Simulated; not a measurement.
Results of a calculation; reference values are marked as such.
All-electron atom: Sg3+ in [Hg] 5f14 6p4 6d3 7p2 (not the ground configuration).

Level of theory: scalar-relativistic Kohn-Sham, PBEsol, spin-polarised, spherical densities, point nucleus; open shells are filled with parallel spins first (spin-orbit coupling, left out, can overturn this in heavy ions) (a radial shooting solver on a logarithmic mesh with Libxc functionals).

Energy parts (hartree):
| part | energy |
|---|---|
| total | -40519.5701 |
| kinetic | 51882.6761 |
| electron-nucleus | -106318.0492 |
| Hartree | 14520.6408 |
| exchange-correlation | -604.8379 |

Orbitals (lengths in bohr, moments of r in powers of bohr; <r^-3> diverges for s and p1/2):
| orbital | occ. | eigenvalue (hartree) | <r^-3> | <1/r> |
|---|---|---|---|---|
| 1s up | 1 | -6119.700 | - | 165.7 |
| 1s down | 1 | -6119.694 | - | 165.7 |
| 2s up | 1 | -1214.339 | - | 39.02 |
| 2s down | 1 | -1214.332 | - | 39.02 |
| 2p up | 3 | -942.1433 | 89390 | 29.09 |
| 2p down | 3 | -942.1353 | 89390 | 29.09 |
| 3s up | 1 | -321.1142 | - | 14.05 |
| 3s down | 1 | -321.1096 | - | 14.05 |
| 3p up | 3 | -247.9681 | 22970 | 11.34 |
| 3p down | 3 | -247.9634 | 22970 | 11.34 |
| 3d up | 5 | -199.1914 | 2178 | 10.31 |
| 3d down | 5 | -199.1857 | 2178 | 10.31 |
| 4s up | 1 | -89.69112 | - | 6.146 |
| 4s down | 1 | -89.68314 | - | 6.146 |
| 4p up | 3 | -66.01337 | 6497 | 5.113 |
| 4p down | 3 | -66.00533 | 6497 | 5.113 |
| 4d up | 5 | -47.43016 | 575.9 | 4.595 |
| 4d down | 5 | -47.42130 | 575.9 | 4.595 |
| 4f up | 7 | -29.37957 | 134.5 | 4.249 |
| 4f down | 7 | -29.37124 | 134.5 | 4.249 |
| 5s up | 1 | -22.93252 | - | 2.880 |
| 5s down | 1 | -22.91526 | - | 2.880 |
| 5p up | 3 | -15.20127 | 1770 | 2.390 |
| 5p down | 3 | -15.18564 | 1769 | 2.390 |
| 5d up | 5 | -8.63578 | 134.6 | 2.023 |
| 5d down | 5 | -8.61592 | 134.9 | 2.025 |
| 6s up | 1 | -4.89108 | - | 1.259 |
| 6s down | 1 | -4.79689 | - | 1.272 |
| 6p up | 3 | -2.96460 | 316.5 | 0.9804 |
| 6p down | 1 | -2.82750 | 326.7 | 0.9915 |
| 5f up | 7 | -2.62501 | 19.95 | 1.530 |
| 5f down | 7 | -2.57617 | 20.40 | 1.547 |
| 6d up | 3 | -1.42324 | 15.47 | 0.6987 |
| 7s up | 0 | -1.34829 | - | 0.5376 |
| 6d down | 0 | -1.26561 | 15.53 | 0.6986 |
| 7s down | 0 | -1.20587 | - | 0.5331 |
| 7p up | 2 | -0.91152 | 59.47 | 0.4203 |
| 6f up | 0 | -0.49643 | 0.8399 | 0.3542 |

The highest occupied level is 7p up at -24.804 eV. The configuration is held as typed, so some empty levels lie below it. The density falls to 0.001 e/bohr^3 at r = 4.42 bohr. Spin moment in Bohr magnetons: 7. Summed over all electrons, <r^2> = 64.36 bohr^2, which gives a Langevin (diamagnetic) susceptibility term of -51 x 10^-6 cm^3/mol.

Time and hardware: the run behind this took 0.42 s on one thread of Arm Neoverse V2. The host was shared, so the time is rough.
